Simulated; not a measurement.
Values are calculated unless marked as measured or tabulated.
Polarisability of the fluorine ion F5+, [He] 2s2, at imaginary frequency. Level of theory: non-relativistic Kohn-Sham, PBE, spin-unpolarised, spherical densities, point nucleus (a radial shooting solver on a logarithmic mesh with Libxc functionals). Response by self-consistent Sternheimer equations with the Hartree and adiabatic LDA kernel.

| w (hartree) | alpha1(iw) (bohr^3) | alpha2(iw) (bohr^5) |
|---|---|---|
| 0.00266 | 0.7284 | 0.2093 |
| 0.0143 | 0.7282 | 0.2093 |
| 0.0360 | 0.7270 | 0.2093 |
| 0.0697 | 0.7233 | 0.2092 |
| 0.118 | 0.7141 | 0.2091 |
| 0.186 | 0.6941 | 0.2088 |
| 0.280 | 0.6552 | 0.2081 |
| 0.413 | 0.5873 | 0.2067 |
| 0.605 | 0.4843 | 0.2039 |
| 0.892 | 0.3558 | 0.1978 |
| 1.35 | 0.2295 | 0.1850 |
| 2.12 | 0.1317 | 0.1580 |
| 3.59 | 0.06719 | 0.1087 |
| 6.94 | 0.02720 | 0.04734 |
| 17.5 | 0.006693 | 0.009353 |

Static values: alpha1 = 0.7284 bohr^3 (0.1079 angstrom^3; uncoupled 1.347), alpha2 = 0.2093 bohr^5, alpha3 = 0.2198 bohr^7. C6 = 0.3620, C8 = 0.8836, triple-dipole C9 = 0.1889 atomic units. One-pole (London) frequency 4 C6 / (3 alpha1^2) = 0.910 hartree, against 5.292 for minus the highest occupied eigenvalue.

Cost: the calculation behind this needed 0.17 s of wall time on one thread (processor not recorded).
